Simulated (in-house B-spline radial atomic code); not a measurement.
Neutral fermium is squeezed into an impenetrable sphere of radius R (the orbitals vanish at R). All numbers are computed (Dirac-Kohn-Sham LDA VWN5, spherical fractional occupations; Fermi nucleus of rms radius 5.88517 fm) with an all-electron radial atomic-structure program (B-spline basis), not measured.

Energies in eV above the free atom in [Rn] 5f12 7s2:

```tsv
R (bohr)	highest level (eV)	[Rn] 5f12 7s2	[Xe] 4f14 5d9 5f12 6s2 6p6 6f1 7s2	[Xe] 4f14 5d10 5f12 6s2 6p5 6d1 7s2
9.06	-3.98	0.09876	145.7	27.1
6.03	-2.21	2.142	152.7	29.34
5.27	-0.391	4.748	158.2	32.26
4.32	4.97	13.99	173.7	42.58
3.76	12.3	28.82	194.9	58.9
3.04	35.2	85.35	266	119.8
2.49	82.1	230.6	434.7	273.1
2.23	127	392.9	617.3	442.8
1.92	220	793.3	1059	857.7
1.23	990	5687	6270	5829
```

Question: Does [Xe] 4f14 5d9 5f12 6s2 6p6 6f1 7s2 fall below [Rn] 5f12 7s2 under compression?

Answer: No, it stays above over the whole range.

Question: Does [Xe] 4f14 5d10 5f12 6s2 6p5 6d1 7s2 fall below [Rn] 5f12 7s2 under compression?

Answer: No, it stays above over the whole range.

The highest level is first positive in the row R = 4.32 bohr, pushed up by confinement above the zero of the free ion's potential. Each configuration is held fixed and needn't be the lowest in the sphere.

Timing: 31 timed runs behind this needed 0.72 to 2 s of wall time each (median 0.88 s), on one thread (processor not recorded).
